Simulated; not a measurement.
Cu(CO)(vinyl) (C₃H₃CuO), relaxed as a singlet with RKS r2SCAN-D4/def2-SVP, starting from the GFN2-xTB geometry. Force threshold 0.02 eV/Å.

Start:

Cartesian coordinates in Å:
```
Cu -0.676 0.813 -0.612
C -1.088 1.597 -2.151
O -1.451 2.082 -3.118
C -0.013 -0.243 0.875
C 0.973 -1.129 1.020
H -0.558 -0.087 1.824
H 1.618 -1.415 0.200
H 1.195 -1.618 1.961
```

| step | energy (eV) | largest force component (eV/Å) | SCF passes |
| --- | --- | --- | --- |
| 1 | -49833.1952 | 1.155 | 32 |
| 2 | -49833.2759 | 0.598 | 34 |
| 3 | -49833.3017 | 0.144 | 34 |
| 4 (rejected) | -49833.2827 | 0.448 | 34 |
| 5 | -49833.3057 | 0.121 | 33 |
| 6 | -49833.3070 | 0.069 | 34 |
| 7 | -49833.3075 | 0.021 | 34 |
| 8 | -49833.3077 | 0.030 | 34 |
| 9 | -49833.3079 | 0.003 | 34 |

Force components are those of the run's own axes.

End:

```xyz
8

Cu   -0.5948    0.6978   -0.6384
C    -1.0943    1.5616   -2.1434
O    -1.4089    2.1012   -3.0966
C    -0.0669   -0.2201    0.9322
C     0.9537   -1.1003    0.9992
H    -0.5958   -0.0637    1.8891
H     1.5719   -1.3582    0.1281
H     1.2349   -1.6182    1.9298
```

By distances, no bond broke or formed. The bond that changes most is Cu1–C4, from 1.94 to 1.89 Å (atoms count from 1).

No frequencies were taken in this run, so the end may be a saddle point.

Run time 19 s (4 threads of Arm Neoverse V2 on a shared host).
